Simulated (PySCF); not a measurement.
## A run with a changed setting

The sound run of [Ce(ox)]+ (singlet in the valence; each metal's 4f electrons, 1 of them, lie in its core potential, out of spins and levels) uses PySCF 2.14.0, RKS TPSS, Ce lcecp-1-SVP with ECP47, O def2-SVP, C def2-SVP; non-relativistic Hamiltonian with scalar-relativistic core potentials where named; density fitting; no spin-orbit coupling, grid (50, 194), threshold 1e-8 and 55 cycles at the relaxed geometry. This run, with dm0 from free metal ions and neutral atoms, differs:

```python
mol = gto.M(atom='''
Ce    -0.00000     0.00000    -0.91331
O      1.27614    -0.00000     0.77284
O     -1.27614     0.00000     0.77284
C      0.78980    -0.00000     2.07618
C     -0.78980     0.00000     2.07618
O      1.45742    -0.00000     3.06068
O     -1.45742     0.00000     3.06068''',
    basis={'Ce': 'lcecp-1-SVP', 'O': 'def2-SVP', 'C': 'def2-SVP'},
    ecp={'Ce': 'lcecp-1-SVP'},
    charge=1, spin=0)
mf = dft.RKS(mol, xc='TPSS')
mf.grids.atom_grid = (50, 194)  # f atoms: unpruned, at least (60, 302)
mf = mf.density_fit()  # fitting sets: Ce AutoAux, O def2-universal-JKFIT, C def2-universal-JKFIT
mf.conv_tol = 1e-08; mf.max_cycle = 8
mf.kernel(dm0)
```

Problem. What was changed, and how did it end?

Solution. The cycle limit was cut. The SCF did not converge. It was all but converged: the last energy is already the sound run's, only the stopping test failed.
```
init E= -409.960286241649
cycle= 1 E= -408.447588234132  delta_E= 1.51  |g|= 1.65  |ddm|= 3.41
cycle= 2 E= -394.452890702176  delta_E=   14  |g|= 6.52  |ddm|= 7.31
cycle= 3 E= -408.495596982215  delta_E=  -14  |g|= 1.39  |ddm|= 6.85
cycle= 4 E= -408.877413550149  delta_E= -0.382  |g|= 0.643  |ddm|= 2.14
cycle= 5 E= -408.949105423638  delta_E= -0.0717  |g|= 0.465  |ddm|= 0.942
cycle= 6 E= -408.991657448081  delta_E= -0.0426  |g|= 0.107  |ddm|= 0.399
cycle= 7 E= -408.993942797228  delta_E= -0.00229  |g|= 0.0152  |ddm|= 0.0861
cycle= 8 E= -408.993997853367  delta_E= -5.51e-05  |g|= 0.00326  |ddm|= 0.0195
SCF not converged.
```

Run from Python with OMP_NUM_THREADS=2; the lines above give its settings.
It took 3.7 s on 2 threads of Arm Neoverse V2 (shared host).

No frequency check is given that shows the relaxed geometry to be a minimum. An lcecp potential fixes the number of 4f electrons, so in runs with it no electron can move into or out of that shell.
